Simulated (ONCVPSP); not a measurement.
# U (Z = 92): ONCV pseudisation with LDA (Perdew-Zunger), scalar-relativistic reference atom.

The input file (ONCVPSP 4.0.1):

```
# ATOM AND REFERENCE CONFIGURATION
# atsym  z   nc   nv     iexc    psfile
  U 92.00   13    3        3      upf
#
#   n    l    f
    1    0    2.00
    2    0    2.00
    2    1    6.00
    3    0    2.00
    3    1    6.00
    3    2   10.00
    4    0    2.00
    4    1    6.00
    4    2   10.00
    4    3   14.00
    5    0    2.00
    5    1    6.00
    5    2   10.00
    5    3    3.00
    6    0    2.00
    6    1    6.00
#
# PSEUDOPOTENTIAL AND OPTIMIZATION
# lmax
    3
#
#   l,   rc,      ep,       ncon, nbas, qcut
    0    2.30    0.00    4    7    5.30
    1    1.95    0.00    3    7    4.40
    2    1.75    0.03    4    8    5.00
    3    1.55    0.00    4    8   11.20
#
# LOCAL POTENTIAL
# lloc, lpopt,  rc(5),   dvloc0
    4    5    1.00    3.00
#
# VANDERBILT-KLEINMAN-BYLANDER PROJECTORs
# l, nproj, debl
    0    2    0.70
    1    2    0.30
    2    2    2.30
    3    2    3.20
#
# MODEL CORE CHARGE
# icmod, fcfact, rcfact
    2    0.20    0.95
#
# LOG DERIVATIVE ANALYSIS
# epsh1, epsh2, depsh
   -4.00    5.00    0.02
#
# OUTPUT GRID
# rlmax, drl
    6.00    0.01
#
# TEST CONFIGURATIONS
# ncnf
    4
# nvcnf
#   n    l    f
    5
    5    3    3.00
    6    0    2.00
    6    1    6.00
    6    2    1.00
    7    0    2.00
#
    5
    5    3    3.00
    6    0    2.00
    6    1    6.00
    6    2    1.00
    7    0    1.00
#
    4
    5    3    3.00
    6    0    2.00
    6    1    6.00
    6    2    1.00
#
    5
    5    3    3.00
    6    0    1.00
    6    1    6.00
    6    2    1.00
    7    0    2.00
#
```

Command:

```bash
oncvpsp.x < U.dat > U.out
```

Output (shortened: citation, most of the input echo, consistency checks and plot data are left out):

```
ONCVPSP  (Optimized Norm-Conservinng Vanderbilt PSeudopotential)
scalar-relativistic version 4.0.1

#   n    l    f        energy (Ha)
    1    0    2.00    -4.2646703E+03
    2    0    2.00    -7.9811317E+02
    2    1    6.00    -6.6300941E+02
    3    0    2.00    -2.0212180E+02
    3    1    6.00    -1.6464330E+02
    3    2   10.00    -1.3219750E+02
    4    0    2.00    -5.2099016E+01
    4    1    6.00    -3.9861297E+01
    4    2   10.00    -2.7577755E+01
    4    3   14.00    -1.4547756E+01
    5    0    2.00    -1.2242384E+01
    5    1    6.00    -8.4490993E+00
    5    2   10.00    -4.4743474E+00
    5    3    3.00    -9.5397398E-01
    6    0    2.00    -2.6017456E+00
    6    1    6.00    -1.6807611E+00

Reference configufation results
  iterations    22
  all-electron total energy (Ha)   -2.79637317D+04

Begin loop to  construct optimized pseudo wave functions
and semi-local pseudopoentials for all angular momenta

WARNING wellstate: moderately localized bound state found for n= 7 l=  0
WARNING scattering state with energy  0.05000000
WARNING will be used for the first projector

   Wellstate for l =  0  n =  8
     eigenvalue =   0.0500
     asymptotic potential =   0.5500
     half-point radius =  3.8341

Calculating optimized projector #   1

 for l=   0

    Fraction of norm inside rc  0.950725
    Optimizing pswf for qcut=   5.29 a_B^-1,  ecut=  14.00 Ha
    Residual kinetic energy error=  5.48D-06 Ha

    Energy error per electron        Cutoff
         Ha          eV             Ha
         0.01000     0.27211        7.84
         0.00100     0.02721       10.28
         0.00010     0.00272       11.98
         0.00001     0.00027       14.12

Calculating optimized projector #   2

 for l=   0

    Fraction of norm inside rc  0.083014
    Optimizing pswf for qcut=   5.29 a_B^-1,  ecut=  14.00 Ha
    Residual kinetic energy error=  2.59D-05 Ha

    Energy error per electron        Cutoff
         Ha          eV             Ha
         0.01000     0.27211        7.49
         0.00100     0.02721       10.55
         0.00010     0.00272       12.83
         0.00001     0.00027       19.01

WARNING wellstate: negative energy specified for n= 7 l=  1
WARNING scattering state with energy  0.25000000
WARNING will be used for the first projector

   Wellstate for l =  1  n =  8
     eigenvalue =   0.2500
     asymptotic potential =   0.7500
     half-point radius =  4.3719

Calculating optimized projector #   1

 for l=   1

    Fraction of norm inside rc  0.653730
    Optimizing pswf for qcut=   4.40 a_B^-1,  ecut=   9.69 Ha
    Residual kinetic energy error=  1.26D-03 Ha

    Energy error per electron        Cutoff
         Ha          eV             Ha
         0.01000     0.27211        5.53
         0.00100     0.02721       10.30
         0.00010     0.00272       42.91
         0.00001     0.00027       82.94

Calculating optimized projector #   2

 for l=   1

    Fraction of norm inside rc  0.052360
    Optimizing pswf for qcut=   4.40 a_B^-1,  ecut=   9.69 Ha
    Residual kinetic energy error=  1.07D-03 Ha

    Energy error per electron        Cutoff
         Ha          eV             Ha
         0.01000     0.27211        4.14
         0.00100     0.02721        9.76
         0.00010     0.00272       20.81
         0.00001     0.00027       47.07

WARNING wellstate: moderately localized bound state found for n= 6 l=  2
WARNING scattering state with energy  0.05000000
WARNING will be used for the first projector

   Wellstate for l =  2  n =  7
     eigenvalue =   0.0500
     asymptotic potential =   0.5500
     half-point radius =  3.4989

   Wellstate for l =  2  n =  8
     eigenvalue =   2.3500
     asymptotic potential =   2.8500
     half-point radius =  3.0695

Calculating optimized projector #   1

 for l=   2

    Fraction of norm inside rc  0.080544
    Optimizing pswf for qcut=   5.00 a_B^-1,  ecut=  12.49 Ha
    Residual kinetic energy error=  2.63D-04 Ha

    Energy error per electron        Cutoff
         Ha          eV             Ha
         0.01000     0.27211        3.94
         0.00100     0.02721        7.04
         0.00010     0.00272       49.84
         0.00001     0.00027       78.25

Calculating optimized projector #   2

 for l=   2

    Fraction of norm inside rc  0.062491
    Optimizing pswf for qcut=   5.00 a_B^-1,  ecut=  12.49 Ha
    Residual kinetic energy error=  1.50D-02 Ha

    Energy error per electron        Cutoff
         Ha          eV             Ha
         0.01000     0.27211       19.19
         0.00100     0.02721       88.69
         0.00010     0.00272      102.81
         0.00001     0.00027      132.64

   Wellstate for l =  3  n =  7
     eigenvalue =   2.2460
     asymptotic potential =   2.7460
     half-point radius =  2.7800

Calculating optimized projector #   1

 for l=   3

    Fraction of norm inside rc  0.661805
    Optimizing pswf for qcut=  11.20 a_B^-1,  ecut=  62.71 Ha
    Residual kinetic energy error=  7.02D-07 Ha

    Energy error per electron        Cutoff
         Ha          eV             Ha
         0.01000     0.27211       38.21
         0.00100     0.02721       46.37
         0.00010     0.00272       52.42
         0.00001     0.00027       57.42

Calculating optimized projector #   2

 for l=   3

    Fraction of norm inside rc  0.056059
    Optimizing pswf for qcut=  11.20 a_B^-1,  ecut=  62.71 Ha
    Residual kinetic energy error=  2.33D-06 Ha

    Energy error per electron        Cutoff
         Ha          eV             Ha
         0.01000     0.27211       36.72
         0.00100     0.02721       46.41
         0.00010     0.00272       53.57
         0.00001     0.00027       59.24

Construct Vanderbilt / Kleinmman-Bylander projectors

B matrix Hermiticity error, ll=   0
   1   2   -2.5697E-04

  Orthonormal projector coefficients  1.5141E+01  1.3695E+00

B matrix Hermiticity error, ll=   1
   1   2   -1.7044E-04

  Orthonormal projector coefficients  1.2113E+01  1.4437E+00

B matrix Hermiticity error, ll=   2
   1   2    1.1187E-04

  Orthonormal projector coefficients  1.8311E+01  3.8733E+00

B matrix Hermiticity error, ll=   3
   1   2   -4.0347E-04

  Orthonormal projector coefficients -5.8814E+01 -1.8458E+00

Model core correction analysis
  based on d2Exc/dn_idn_j

d2excae - all-electron derivatives

   -1.521383D-02   -1.576757D-02   -1.332936D-02
   -1.576702D-02   -2.068238D-02   -1.761024D-02
   -1.332862D-02   -1.761005D-02   -1.968784D-02

d2excps - pseudofunction derivatives with no core correction

   -3.355594D-02   -2.982209D-02   -2.070174D-02
   -2.982298D-02   -2.991922D-02   -2.255395D-02
   -2.070243D-02   -2.255421D-02   -2.277297D-02

rms 2nd derivative error    1.045615E-02

amplitude prefactor, scale prefactor
    7.3559    1.2107

d2excps - pseudofunction derivatives with core correction

   -2.019056D-02   -1.946813D-02   -1.574453D-02
   -1.946777D-02   -2.090904D-02   -1.797944D-02
   -1.574394D-02   -1.797923D-02   -2.003052D-02

rms 2nd derivative error    2.672198E-03

Pseudoatom total energy  -50.541964

Diagnostic tests using Vanderbilt-Kleinman-Bylander pseudopotentials
  1 or more projectors used as specified by nproj input data

   l    rcore       rmatch      e in        delta e   norm test  slope test

   0   2.3036071   2.3735496  -2.6017456   0.0000008   1.0001428   1.0001378
   0   2.3036071   2.3735496   0.0500000   0.0000172   1.0001856   1.0001856

   1   1.9600310   2.0195418  -1.6807611   0.0000839   1.0001347   1.0002964
   1   1.9600310   2.0195418   0.2500000  -0.0000195   1.0003548   1.0003548

   2   1.7599458   1.8133815   0.0500000   0.0000310   1.0001529   1.0001529
   2   1.7599458   1.8133815   2.3500000   0.0000220   0.9997908   0.9997908

   3   1.5521786   1.5993061  -0.9539740   0.0000091   1.0002866   1.0002654
   3   1.5521786   1.5993061   2.2460260   0.0002509   0.9992527   0.9992527

 Testing for bound ghosts
   n   l    E NL Schr. Eq   E Basis Diag.   E Cutoff

       0                      -12.885999     35.95  WARNING - GHOST(-)
   1   0       -2.601745       -2.601733     35.95

       1                       -3.865378     57.86  WARNING - GHOST(-)
   2   1       -1.680677       -1.680691     57.86

   3   2       -0.827845       -0.816582    110.90

       3                      -35.232229    161.25  WARNING - GHOST(-)
   4   3       -0.953965       -0.952103    161.25

 Testing for highly-localized positive-energy ghosts
       l    <radius>/rc     E Basis Diag.   E Cutoff

       2        0.374039        1.953452    110.90  WARNING - GHOST(+)

Test configuration 0

   n   l     f        eae           eps        diff
   1   0  2.0000-4264.67030756
   2   0  2.0000 -798.11316922
   2   1  6.0000 -663.00941478
   3   0  2.0000 -202.12180262
   3   1  6.0000 -164.64330449
   3   2 10.0000 -132.19750447
   4   0  2.0000  -52.09901612
   4   1  6.0000  -39.86129720
   4   2 10.0000  -27.57775479
   4   3 14.0000  -14.54775603
   5   0  2.0000  -12.24238360
   5   1  6.0000   -8.44909931
   5   2 10.0000   -4.47434745
   5   3  3.0000   -0.95397398   -0.95396483    9.15D-06
   6   0  2.0000   -2.60174556   -2.60174477    7.93D-07
   6   1  6.0000   -1.68076113   -1.68067720    8.39D-05

    Total energies and differences
      AE_ref= -2.79637317D+04  AE_tst= -2.79637317D+04  dif=  0.00D+00
      PS_ref= -5.05419637D+01  PS_tst= -5.05419637D+01  dif=  1.42D-14
      PSP excitation error= -1.42D-14

Test configuration 1

psatom: WARNING lschvkbb convergence error n,l,iter=   3   2  52
ea(ii),et,emin,emax -1.127530E-01 -1.014777E-01 -1.014777E-01 -1.014777E-01
run_config: WARNING for fully non-local PS atom, stg. 2
 WARNING no output for configuration 2

Test configuration 2

   n   l     f        eae           eps        diff
   1   0  2.0000-4264.05459448
   2   0  2.0000 -797.49781503
   2   1  6.0000 -662.39401567
   3   0  2.0000 -201.50922499
   3   1  6.0000 -164.03075855
   3   2 10.0000 -131.58462493
   4   0  2.0000  -51.48686533
   4   1  6.0000  -39.24918749
   4   2 10.0000  -26.96566884
   4   3 14.0000  -13.93592607
   5   0  2.0000  -11.63162318
   5   1  6.0000   -7.83842399
   5   2 10.0000   -3.86346440
   5   3  3.0000   -0.35243424   -0.35325131   -8.17D-04
   6   0  2.0000   -1.99299471   -1.99375394   -7.59D-04
   6   1  6.0000   -1.08402123   -1.08371396    3.07D-04
   6   2  1.0000   -0.29760595   -0.29938189   -1.78D-03
   7   0  1.0000   -0.35171872   -0.35160018    1.19D-04

    Total energies and differences
      AE_ref= -2.79637317D+04  AE_tst= -2.79648602D+04  dif= -1.13D+00
      PS_ref= -5.05419637D+01  PS_tst= -5.16732157D+01  dif= -1.13D+00
      PSP excitation error=  2.77D-03

Test configuration 3

   n   l     f        eae           eps        diff
   1   0  2.0000-4264.31570752
   2   0  2.0000 -797.75760565
   2   1  6.0000 -662.65383266
   3   0  2.0000 -201.76837023
   3   1  6.0000 -164.28990119
   3   2 10.0000 -131.84376134
   4   0  2.0000  -51.74607511
   4   1  6.0000  -39.50839629
   4   2 10.0000  -27.22485079
   4   3 14.0000  -14.19503848
   5   0  2.0000  -11.89049945
   5   1  6.0000   -8.09729924
   5   2 10.0000   -4.12237661
   5   3  3.0000   -0.60913932   -0.61082389   -1.68D-03
   6   0  2.0000   -2.25204389   -2.25342851   -1.38D-03
   6   1  6.0000   -1.34083986   -1.34077095    6.89D-05
   6   2  1.0000   -0.52963383   -0.53164965   -2.02D-03

    Total energies and differences
      AE_ref= -2.79637317D+04  AE_tst= -2.79644065D+04  dif= -6.75D-01
      PS_ref= -5.05419637D+01  PS_tst= -5.12193576D+01  dif= -6.77D-01
      PSP excitation error=  2.61D-03

Test configuration 4

   n   l     f        eae           eps        diff
   1   0  2.0000-4264.26810509
   2   0  2.0000 -797.70384515
   2   1  6.0000 -662.60018230
   3   0  2.0000 -201.71096233
   3   1  6.0000 -164.23245779
   3   2 10.0000 -131.78639271
   4   0  2.0000  -51.68830188
   4   1  6.0000  -39.45049828
   4   2 10.0000  -27.16675223
   4   3 14.0000  -14.13656521
   5   0  2.0000  -11.82843098
   5   1  6.0000   -8.03387743
   5   2 10.0000   -4.05515120
   5   3  3.0000   -0.51085014   -0.51739645   -6.55D-03
   6   0  1.0000   -2.15005710   -2.15668677   -6.63D-03
   6   1  6.0000   -1.21410227   -1.21543587   -1.33D-03
   6   2  1.0000   -0.36931423   -0.36996956   -6.55D-04
   7   0  2.0000   -0.39470970   -0.39506338   -3.54D-04

    Total energies and differences
      AE_ref= -2.79637317D+04  AE_tst= -2.79631637D+04  dif=  5.68D-01
      PS_ref= -5.05419637D+01  PS_tst= -4.99718440D+01  dif=  5.70D-01
      PSP excitation error= -2.20D-03
```

Note: ghosts flagged at negative energy: s at -350.6 eV, p at -105.2 eV, f at -958.7 eV; GHOST(+) flagged for d at 53.2 eV. A true bound ghost makes a file unfit for plane-wave use.

The run took about 7.1 s on one core of a shared server CPU.
